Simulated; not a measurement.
Values are calculated unless marked as measured or tabulated.
Neutral uranium, 92 electrons, occupied as [Rn] 5f3 6d1 7s2 (the NIST ground configuration). Level of theory: Dirac Kohn-Sham, LDA (Slater exchange, Perdew-Zunger correlation), spin-unpolarised, spherical densities, point nucleus; open shells are shared between the two j in proportion to 2j + 1 (a radial shooting solver on a logarithmic mesh with Libxc functionals). Some entries of the table are withheld. Estimate them.

| orbital | occ. | eigenvalue (eV) | <r> (bohr) |
|---|---|---|---|
| 1s1/2 | 2 | -115749.7 | 0.01364 |
| 2s1/2 | 2 | -21618.05 | 0.05652 |
| 2p1/2 | 2 | -20845.89 | 0.04577 |
| 2p3/2 | 4 | -17020.02 | 0.05601 |
| 3s1/2 | 2 | -5456.274 | 0.1472 |
| 3p1/2 | 2 | -5105.619 | (1) |
| 3p3/2 | 4 | -4224.193 | (2) |
| 3d3/2 | 4 | -3668.926 | 0.1351 |
| 3d5/2 | 6 | -3490.071 | 0.1405 |
| 4s1/2 | 2 | -1389.189 | 0.3201 |
| 4p1/2 | 2 | (3) | 0.3184 |
| 4p3/2 | 4 | (4) | 0.3551 |
| 4d3/2 | 4 | -750.1686 | (5) |
| 4d5/2 | 6 | -707.8776 | (6) |
| 4f5/2 | 6 | (7) | 0.3521 |
| 4f7/2 | 8 | (8) | 0.3576 |
| 5s1/2 | 2 | -308.9118 | 0.6672 |
| 5p1/2 | 2 | -247.6207 | 0.6943 |
| 5p3/2 | 4 | -192.8678 | 0.7741 |
| 5d3/2 | 4 | -103.3446 | 0.8681 |
| 5d5/2 | 6 | -95.2419 | 0.8966 |
| 6s1/2 | 2 | -47.8214 | 1.472 |
| 6p1/2 | 2 | (9) | 1.649 |
| 6p3/2 | 4 | (10) | 1.895 |
| 7s1/2 | 2 | -4.4078 | 4.034 |
| 5f5/2 | 1.28571 | -3.8438 | 1.478 |
| 5f7/2 | 1.71429 | -3.0123 | 1.535 |
| 6d3/2 | 0.4 | -2.7915 | 3.145 |
| 6d5/2 | 0.6 | -2.2949 | 3.364 |

Answer. 
(1) 3p1/2 <r> (bohr): 0.1383
(2) 3p3/2 <r> (bohr): 0.1567
(3) 4p1/2 eigenvalue (eV): -1231.450
(4) 4p3/2 eigenvalue (eV): -1001.396
(5) 4d3/2 <r> (bohr): 0.3518
(6) 4d5/2 <r> (bohr): 0.3628
(7) 4f5/2 eigenvalue (eV): -377.4222
(8) 4f7/2 eigenvalue (eV): -366.4039
(9) 6p1/2 eigenvalue (eV): -30.1093
(10) 6p3/2 eigenvalue (eV): -21.1520

Timing: the calculation behind this took 0.22 s on one thread (processor not recorded).
